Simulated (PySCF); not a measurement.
## W(CNtBu)(CO)5: computed shieldings and shifts

W(CNtBu)(CO)5, C10H9NO5W, point group C1.

Bonds: W1-C2, W1-C17, W1-C19, W1-C21, W1-C23, W1-C25, C2-N3, N3-C4, C4-C5, C4-C6, C4-C7, C17-O18, C19-O20, C21-O22, C23-O24, C25-O26. C5 carries H8, H9, H10; C6 carries H11, H12, H13; C7 carries H14, H15, H16.

GIAO calculations in PySCF on the PBE0-D3(BJ)/def2-SVP structure: isolated species, scalar relativity only through the core potential, equivalent atoms averaged; basis pcSseg-1 (def2-TZVP on W).

Problem. Give the isotropic shieldings (ppm) with KT2, PBE0.

Solution. 
```
                            atoms                       environment    KT2   PBE0
                              O18                oxygen bonded to C  -61.8  -78.4
                  O20/O22/O24/O26                oxygen bonded to C  -57.3  -75.5
                               N3            nitrogen bonded to 2 C   60.6   51.5
                              C17             carbon bonded to O, W   -9.0  -30.5
                  C19/C21/C23/C25             carbon bonded to O, W   -7.4  -29.3
                               C2             carbon bonded to N, W   35.9   17.5
                               C4           carbon bonded to 3 C, N  127.2  131.2
                         C5/C6/C7           carbon bonded to C, 3 H  150.6  152.2
H8/H9/H10/H11/H12/H13/H14/H15/H16  hydrogen on a carbon bonded to C  29.67  29.80
               HOMO–LUMO gap (eV)                                 –   3.34   4.90
```

Problem. And the chemical shifts, against references computed in the same way?

Solution. 
| atoms | nucleus, reference | KT2 | PBE0 |
| --- | --- | --- | --- |
| O18 | 17O, H2O | 392.5 | 413.0 |
| O20/O22/O24/O26 | 17O, H2O | 388.0 | 410.1 |
| N3 | 15N, NH3 | 203.7 | 214.2 |
| C17 | 13C, TMS | 192.2 | 214.9 |
| C19/C21/C23/C25 | 13C, TMS | 190.6 | 213.7 |
| C2 | 13C, TMS | 147.3 | 166.9 |
| C4 | 13C, TMS | 56.1 | 53.2 |
| C5/C6/C7 | 13C, TMS | 32.7 | 32.2 |
| H8/H9/H10/H11/H12/H13/H14/H15/H16 | 1H, TMS | 1.51 | 1.47 |

Problem. Which part of the shielding of O18 depends on the functional?

Solution. Diamagnetic: KT2 398, PBE0 397 ppm; paramagnetic: KT2 -460, PBE0 -475 ppm. The diamagnetic part, set mainly by inner electrons, hardly moves; the paramagnetic part goes with low-lying magnetically allowed excitations and carries the spread.

W is described by an effective core potential, so it has no shielding of its own here; spin–orbit effects on the atoms bonded to it, which can be large, are absent, and the values of these neighbours are rough. Unscaled 17O shifts of doubly bonded oxygen tend to come out too high, by tens of ppm or more. Experimental scales use liquid or dissolved standards, which lie at an offset from isolated NH3 (liquid NH3: subtract about 20 ppm) and H2O (liquid H2O: subtract about 36 ppm). Unscaled 15N shifts of sp2 nitrogen come out 20 to 40 ppm too high even then.

Wall times with 26 atoms in the input: KT2/pcSseg-1 W:def2-TZVP NMR shielding, 88 s; PBE0/pcSseg-1 W:def2-TZVP NMR shielding, 1.9 min. They ran on 2 threads of Intel Xeon 6975P-C. This isn't a like-for-like benchmark. The hosts were shared with other jobs, which can slow a run.
